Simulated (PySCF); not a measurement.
# Adding and removing an electron: LiAt

r²SCAN; basis Li aug-cc-pVDZ, At aug-cc-pVDZ-PP with ECP60; scalar-relativistic core potentials; PySCF 2.14. Neutral (UKS): singlet (closed shell), Re = 2.510 Å, ωe = 455 cm⁻¹, De = 3.49 eV, HOMO -5.28 eV, LUMO -1.33 eV.

LiAt⁻ (UKS): doublet (σ ↑), Re = 2.681 Å, ωe = 322 cm⁻¹. The energies at the minima are -270.18775 hartree for LiAt and -270.21763 for LiAt⁻.

Task: Work out the adiabatic electron affinity, without and with harmonic zero-point energies (1 hartree = 27.2114 eV, 1 eV = 8065.5 cm⁻¹), and the change of the bond length.

Result: At r²SCAN: 0.02988 hartree = 0.813 eV between the minima; the zero-point term (455.0 − 322.0)/2 cm⁻¹ = +0.008 eV makes it 0.821 eV. Re changes by +17.1 pm against the neutral. The electron enters a σ orbital; in so polar a molecule the change of length follows mostly from the change of the ionic charges.

Spin–orbit coupling is left out, which matters for elements this heavy, above all for dissociation energies. The highest Kohn–Sham level is positive in this anion. Much of that is self-interaction error, but it also means that the finite basis helps to hold the extra electron. States were picked by a PBE0 search and need not be the measured ground states.
